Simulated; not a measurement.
## Nudged elastic band run: C₂H₅BClF

The input (input.yaml):

```yaml
crystal:
  periodic: [false, false, false]
  atoms:
    - { symbol: C, position_ang: [-0.945663, -0.412217, 0.890193] }
    - { symbol: B, position_ang: [0.376548, 0.211704, 0.273168] }
    - { symbol: Cl, position_ang: [1.636337, 0.885806, 1.412324] }
    - { symbol: C, position_ang: [0.791147, 0.014638, -1.241685] }
    - { symbol: F, position_ang: [0.061174, 1.298615, -0.903858] }
    - { symbol: H, position_ang: [-1.409217, 0.251352, 1.643087] }
    - { symbol: H, position_ang: [-1.705164, -0.643697, 0.120771] }
    - { symbol: H, position_ang: [-0.700629, -1.360682, 1.405518] }
    - { symbol: H, position_ang: [0.17661, -0.567886, -1.965092] }
    - { symbol: H, position_ang: [1.801957, 0.271266, -1.631526] }
basis:
  gaussian: { orbitals: STO-3G }
hamiltonian:
  xc: pbe
  dispersion: d4
neb:
  order_check: false
  images: 7
  f_tol: 0.03
  max_iterations: 60
  initial_path: idpp
  final_atoms:
    - { symbol: C, position_ang: [-0.97056733, -0.35785265, 0.88643319] }
    - { symbol: B, position_ang: [0.39455755, 0.17516589, 0.27711938] }
    - { symbol: Cl, position_ang: [1.65332581, 0.85441786, 1.41415453] }
    - { symbol: C, position_ang: [0.6023682, 0.41749753, -1.27328089] }
    - { symbol: F, position_ang: [1.09028344, -0.90867824, -0.72722266] }
    - { symbol: H, position_ang: [-1.57492402, 0.49698033, 1.24569271] }
    - { symbol: H, position_ang: [-1.58156796, -0.90140075, 0.14226115] }
    - { symbol: H, position_ang: [-0.80938247, -1.02473722, 1.75318071] }
    - { symbol: H, position_ang: [1.47308338, 0.97367919, -1.68831679] }
    - { symbol: H, position_ang: [-0.19407659, 0.22382706, -2.02712133] }
```

Command:

```bash
$ dft run input.yaml --threads 1 --pin off --max-ram 2048MiB --backend cpu --events-out ev --progress --plain --runs-dir out
```

Output, in part (warnings, iteration lines, the closing report on the highest movable image, with atoms numbered from 0):

```
NEB end point (image 0): max|allowed force component| = 1.045e-2 eV/Å (the criterion of neb.relax_end_points is 1.000e-2)
NEB end point (image 8): max|allowed force component| = 1.000e-2 eV/Å (the criterion of neb.relax_end_points is 1.000e-2)
NEB iter   1: max|band force component| = 2.785e0 eV/Å  barrier→ = 2.8427 eV  barrier← = 2.8427 eV  Δτ_max = 0.1992 Å  (202 SCF iters)
NEB iter   2: max|band force component| = 2.372e0 eV/Å  barrier→ = 2.1942 eV  barrier← = 2.1942 eV  Δτ_max = 0.0972 Å  (199 SCF iters)
NEB iter   3: max|band force component| = 2.226e0 eV/Å  barrier→ = 1.7180 eV  barrier← = 1.7180 eV  Δτ_max = 0.2000 Å  (188 SCF iters)
NEB iter   4: max|band force component| = 1.560e0 eV/Å  barrier→ = 0.9731 eV  barrier← = 0.9732 eV  Δτ_max = 0.1997 Å  (196 SCF iters)
NEB iter   5: max|band force component| = 2.209e0 eV/Å  barrier→ = 0.8907 eV  barrier← = 0.8907 eV  Δτ_max = 0.1040 Å  (200 SCF iters)
NEB iter   6: max|band force component| = 8.204e-1 eV/Å  barrier→ = 0.7644 eV  barrier← = 0.7644 eV  Δτ_max = 0.1974 Å  (191 SCF iters)
NEB iter   7: max|band force component| = 4.741e-1 eV/Å  barrier→ = 0.7270 eV  barrier← = 0.7271 eV  CI = image 6  Δτ_max = 0.1118 Å  (191 SCF iters)
NEB iter   8: max|band force component| = 4.565e-1 eV/Å  barrier→ = 0.7013 eV  barrier← = 0.7013 eV  CI = image 2  Δτ_max = 0.0960 Å  (178 SCF iters)
NEB iter   9: max|band force component| = 1.295e-1 eV/Å  barrier→ = 0.6914 eV  barrier← = 0.6915 eV  CI = image 2  Δτ_max = 0.0643 Å  (177 SCF iters)
NEB iter  10: max|band force component| = 6.159e-2 eV/Å  barrier→ = 0.6901 eV  barrier← = 0.6901 eV  CI = image 2  Δτ_max = 0.0283 Å  (177 SCF iters)
NEB iter  11: max|band force component| = 2.952e-2 eV/Å  barrier→ = 0.6898 eV  barrier← = 0.6898 eV  CI = image 2  Δτ_max = 0.0000 Å  (336 SCF iters)
Total energy: -17850.37829780 eV, -655.9893030233 hartree
Atom 0 at    -0.985698    -0.286910     0.926841 Å, force     0.003072     0.005121     0.000608 eV/Å
Atom 1 at     0.455169    -0.020092     0.352845 Å, force    -0.001713    -0.029584     0.012899 eV/Å
Atom 2 at     1.823694     0.153711     1.503450 Å, force    -0.006759     0.006061    -0.005233 eV/Å
Atom 3 at     0.725964     0.194949    -1.208136 Å, force     0.001757     0.020656    -0.013988 eV/Å
Atom 4 at    -0.233889     1.182728    -1.614101 Å, force     0.003755    -0.002634    -0.007626 eV/Å
Atom 5 at    -1.291795     0.520398     1.622312 Å, force    -0.004248     0.000362     0.004689 eV/Å
Atom 6 at    -1.747175    -0.362852     0.130607 Å, force     0.004686     0.000384     0.002025 eV/Å
Atom 7 at    -1.003931    -1.223312     1.520579 Å, force     0.004617     0.002704    -0.004577 eV/Å
Atom 8 at     0.575092    -0.759033    -1.790278 Å, force    -0.005328     0.001197     0.006878 eV/Å
Atom 9 at     1.765670     0.549313    -1.441219 Å, force     0.000160    -0.004268     0.004325 eV/Å
Dipole moment:    -0.205852    -0.133245    -0.167369 e Å
```

It converged. The profile has 2 maxima (images 2, 6) with wells between them (image 4): this band takes more than one step, which may be the mechanism or a detour left from its start path. A vibrational analysis at the climbing image gives one clearly imaginary mode, 97i cm⁻¹: a first-order saddle point. Limits of this set-up: minimal basis.

Final band (atoms are numbered from 1 in the order of the input):

```
image  path coordinate (Å)  energy (eV)  dihedral Cl3–B2–C4–F5 (°)
    0                 0.00         0.00                        -96
    1                 0.71         0.40                       -114
    2                 1.41         0.69                       -126
    3                 2.18         0.65                       -155
    4                 2.94         0.63                       -179
    5                 3.71         0.65                        159
    6                 4.47         0.69                        131
    7                 5.24         0.46                        115
    8                 6.01         0.00                         96
```

Time of the run: 56 s on 1 thread of AMD EPYC 9R45 96-Core Processor (Zen 5), with other jobs on the host, peak memory 0.11 GiB.
